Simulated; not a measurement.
Born–Oppenheimer molecular dynamics of AlFH$_{6}$O$_{3}$ (11 atoms, charge 0, multiplicity 1). It starts from a rough guess of a transition structure, not a stationary point.

The calculation used UKS PBE/STO-3G.

| Property | Result |
| --- | --- |
| ensemble | NVE (velocity Verlet) |
| time step | 0.5 fs |
| steps asked | 150 |
| starting velocities drawn for | 100 K |
| seed | 123104 |

Frames 0.5 fs apart, positions in Å, forces in eV/Å.

Velocities at 45 fs (Å/ps):

```
Al -11.45 2.01 -5.05
H 24.70 -58.21 31.92
O 4.72 -0.60 0.89
O 3.49 -7.13 2.10
H 18.99 -56.97 12.32
F 7.13 2.54 7.43
H 54.34 -11.40 1.86
O 0.42 1.47 -2.05
H -38.80 49.77 -4.51
H 21.86 66.58 -52.12
H -46.14 7.90 -9.15
```

```xyz
11
Properties=species:S:1:pos:R:3:forces:R:3 time_fs=45 energy_less_start_eV=-1.656 T=1515
Al -0.527 -0.668 -0.293 1.40 -0.27 1.22
H -0.388 0.927 -0.439 -0.53 -0.53 -0.94
O -0.156 -1.409 -1.735 0.92 0.26 -1.38
O -1.901 -1.084 0.445 -1.16 -1.35 -0.40
H 1.162 0.416 1.014 -0.28 -0.10 0.40
F 0.986 -0.738 0.959 -1.27 1.34 -1.34
H 0.347 1.457 0.102 -0.75 0.40 -1.60
O 1.064 1.730 0.825 0.10 -1.43 3.73
H -0.295 -2.315 -2.201 -0.39 0.55 1.41
H -2.524 -0.970 1.210 0.28 0.58 0.59
H 1.943 1.833 0.389 1.67 0.55 -1.68
11
Properties=species:S:1:pos:R:3:forces:R:3 time_fs=45.5 energy_less_start_eV=-1.581 T=1452
Al -0.532 -0.667 -0.296 1.45 -0.37 1.01
H -0.376 0.898 -0.424 -0.54 -0.28 -1.05
O -0.153 -1.410 -1.735 1.07 0.97 -0.89
O -1.899 -1.088 0.446 -0.48 -1.65 -1.16
H 1.171 0.387 1.020 -0.28 0.28 0.35
F 0.989 -0.737 0.963 -1.24 0.96 -1.28
H 0.373 1.452 0.101 -1.06 0.31 -1.68
O 1.064 1.731 0.825 -0.46 -1.47 4.27
H -0.315 -2.289 -2.202 -0.52 -0.23 0.99
H -2.512 -0.936 1.184 -0.53 0.79 1.49
H 1.922 1.837 0.383 2.60 0.67 -2.05
11
Properties=species:S:1:pos:R:3:forces:R:3 time_fs=46 energy_less_start_eV=-1.488 T=1375
Al -0.538 -0.666 -0.298 1.54 -0.53 0.81
H -0.365 0.867 -0.412 -0.52 0.06 -1.14
O -0.151 -1.410 -1.735 1.27 1.74 -0.36
O -1.898 -1.092 0.447 0.02 -2.03 -1.73
H 1.180 0.359 1.028 -0.26 0.74 0.30
F 0.993 -0.736 0.966 -1.25 0.48 -1.24
H 0.397 1.447 0.096 -1.31 0.22 -1.68
O 1.064 1.731 0.825 -0.68 -1.45 4.50
H -0.337 -2.264 -2.200 -0.72 -1.06 0.51
H -2.502 -0.900 1.163 -1.19 1.07 2.20
H 1.907 1.844 0.371 3.10 0.75 -2.18
11
Properties=species:S:1:pos:R:3:forces:R:3 time_fs=46.5 energy_less_start_eV=-1.423 T=1320
Al -0.543 -0.665 -0.301 1.66 -0.74 0.63
H -0.356 0.837 -0.402 -0.48 0.48 -1.20
O -0.148 -1.410 -1.735 1.52 2.43 0.13
O -1.896 -1.096 0.448 0.15 -2.39 -1.87
H 1.188 0.333 1.036 -0.21 1.27 0.25
F 0.996 -0.734 0.970 -1.28 -0.08 -1.21
H 0.418 1.443 0.087 -1.46 0.16 -1.56
O 1.065 1.731 0.825 -0.46 -1.37 4.29
H -0.359 -2.242 -2.197 -0.95 -1.82 0.05
H -2.495 -0.862 1.146 -1.52 1.31 2.50
H 1.899 1.852 0.354 3.03 0.74 -2.00
11
Properties=species:S:1:pos:R:3:forces:R:3 time_fs=47 energy_less_start_eV=-1.410 T=1308
Al -0.549 -0.664 -0.303 1.81 -0.99 0.47
H -0.348 0.808 -0.395 -0.40 0.97 -1.24
O -0.145 -1.409 -1.734 1.76 2.85 0.45
O -1.895 -1.100 0.448 -0.22 -2.61 -1.49
H 1.195 0.310 1.045 -0.14 1.83 0.21
F 0.999 -0.732 0.973 -1.34 -0.68 -1.20
H 0.435 1.440 0.074 -1.48 0.14 -1.32
O 1.064 1.731 0.826 0.15 -1.24 3.63
H -0.384 -2.224 -2.194 -1.17 -2.33 -0.29
H -2.492 -0.820 1.135 -1.40 1.41 2.29
H 1.899 1.861 0.333 2.45 0.65 -1.51
11
Properties=species:S:1:pos:R:3:forces:R:3 time_fs=47.5 energy_less_start_eV=-1.436 T=1329
Al -0.554 -0.663 -0.305 2.00 -1.25 0.36
H -0.341 0.781 -0.392 -0.31 1.49 -1.27
O -0.142 -1.408 -1.734 1.93 2.88 0.50
O -1.893 -1.105 0.448 -1.03 -2.60 -0.67
H 1.202 0.291 1.054 -0.07 2.35 0.16
F 1.002 -0.731 0.976 -1.42 -1.25 -1.20
H 0.448 1.437 0.058 -1.40 0.16 -0.96
O 1.064 1.731 0.828 0.94 -1.08 2.62
H -0.412 -2.211 -2.191 -1.31 -2.46 -0.40
H -2.491 -0.775 1.131 -0.88 1.27 1.64
H 1.905 1.873 0.308 1.55 0.49 -0.80
11
Properties=species:S:1:pos:R:3:forces:R:3 time_fs=48 energy_less_start_eV=-1.469 T=1356
Al -0.559 -0.663 -0.307 2.20 -1.47 0.30
H -0.335 0.758 -0.391 -0.21 2.00 -1.28
O -0.138 -1.407 -1.734 1.96 2.47 0.26
O -1.892 -1.111 0.448 -2.08 -2.38 0.40
H 1.209 0.278 1.064 -0.01 2.74 0.11
F 1.004 -0.730 0.979 -1.49 -1.69 -1.20
H 0.459 1.434 0.040 -1.24 0.21 -0.50
O 1.065 1.731 0.830 1.72 -0.91 1.44
H -0.443 -2.204 -2.190 -1.31 -2.17 -0.27
H -2.494 -0.727 1.129 -0.13 0.91 0.76
H 1.914 1.885 0.281 0.59 0.30 -0.02
11
Properties=species:S:1:pos:R:3:forces:R:3 time_fs=48.5 energy_less_start_eV=-1.478 T=1362
Al -0.563 -0.662 -0.309 2.42 -1.63 0.28
H -0.329 0.740 -0.393 -0.12 2.45 -1.29
O -0.134 -1.405 -1.734 1.83 1.70 -0.22
O -1.891 -1.116 0.448 -3.15 -2.00 1.48
H 1.216 0.272 1.074 0.01 2.93 0.05
F 1.007 -0.729 0.981 -1.54 -1.92 -1.21
H 0.466 1.431 0.021 -1.04 0.27 0.00
O 1.065 1.730 0.833 2.35 -0.76 0.26
H -0.477 -2.203 -2.189 -1.13 -1.53 0.07
H -2.496 -0.677 1.130 0.63 0.39 -0.13
H 1.925 1.899 0.254 -0.27 0.10 0.72
11
Properties=species:S:1:pos:R:3:forces:R:3 time_fs=49 energy_less_start_eV=-1.454 T=1342
Al -0.568 -0.662 -0.312 2.65 -1.66 0.31
H -0.324 0.727 -0.399 -0.04 2.77 -1.30
O -0.130 -1.403 -1.733 1.56 0.75 -0.83
O -1.890 -1.123 0.448 -4.09 -1.54 2.42
H 1.222 0.272 1.084 -0.02 2.85 -0.04
F 1.009 -0.728 0.984 -1.55 -1.89 -1.21
H 0.470 1.430 0.001 -0.84 0.33 0.48
O 1.066 1.730 0.835 2.80 -0.62 -0.79
H -0.514 -2.205 -2.188 -0.81 -0.72 0.50
H -2.497 -0.626 1.130 1.28 -0.17 -0.88
H 1.935 1.912 0.228 -0.94 -0.09 1.34
11
Properties=species:S:1:pos:R:3:forces:R:3 time_fs=49.5 energy_less_start_eV=-1.411 T=1307
Al -0.572 -0.662 -0.314 2.89 -1.56 0.37
H -0.318 0.721 -0.407 0.00 2.93 -1.29
O -0.126 -1.401 -1.733 1.21 -0.22 -1.45
O -1.890 -1.129 0.449 -4.82 -1.08 3.15
H 1.229 0.279 1.094 -0.11 2.55 -0.15
F 1.011 -0.727 0.986 -1.53 -1.61 -1.20
H 0.473 1.429 -0.017 -0.67 0.37 0.92
O 1.067 1.729 0.838 3.07 -0.50 -1.65
H -0.553 -2.209 -2.186 -0.39 0.10 0.93
H -2.494 -0.575 1.129 1.75 -0.72 -1.45
H 1.943 1.925 0.206 -1.41 -0.25 1.82
11
Properties=species:S:1:pos:R:3:forces:R:3 time_fs=50 energy_less_start_eV=-1.374 T=1276
Al -0.576 -0.662 -0.316 3.14 -1.32 0.46
H -0.313 0.722 -0.419 0.01 2.89 -1.27
O -0.121 -1.399 -1.733 0.82 -1.08 -2.00
O -1.891 -1.135 0.450 -5.31 -0.64 3.65
H 1.236 0.293 1.104 -0.23 2.06 -0.28
F 1.013 -0.727 0.989 -1.48 -1.15 -1.18
H 0.474 1.429 -0.033 -0.54 0.38 1.27
O 1.069 1.728 0.840 3.20 -0.38 -2.29
H -0.593 -2.213 -2.182 0.05 0.83 1.28
H -2.488 -0.526 1.123 2.04 -1.21 -1.82
H 1.948 1.938 0.189 -1.69 -0.38 2.16
11
Properties=species:S:1:pos:R:3:forces:R:3 time_fs=50.5 energy_less_start_eV=-1.368 T=1272
Al -0.580 -0.662 -0.318 3.39 -0.95 0.57
H -0.307 0.730 -0.434 -0.03 2.68 -1.24
O -0.117 -1.397 -1.733 0.44 -1.78 -2.42
O -1.892 -1.142 0.452 -5.57 -0.24 3.96
H 1.242 0.311 1.113 -0.36 1.49 -0.43
F 1.014 -0.727 0.991 -1.44 -0.61 -1.16
H 0.474 1.430 -0.046 -0.47 0.36 1.53
O 1.071 1.727 0.841 3.21 -0.26 -2.69
H -0.633 -2.215 -2.174 0.47 1.39 1.53
H -2.476 -0.480 1.114 2.17 -1.61 -2.01
H 1.948 1.950 0.176 -1.81 -0.49 2.37
```

Of the whole run (75 fs, mean temperature of the second half 1521 K): The conserved energy stayed within 1.2 meV per atom of its start (net change -0.81 meV per atom), so the integration is sound. The kinetic energy rose, since the run started high on the potential surface and went downhill. It ends in pieces (AlFH3O2 + H3O), so much of that is their flight and rotation, not heat. A run of 0.075 ps of so small a system gives no equilibrium averages. The orbitals were unrestricted but ended closed-shell. Limits of this set-up: minimal basis.

The run took 6.1 min on 1 thread of Arm Neoverse V2, on a shared host, peak memory 0.11 GiB.
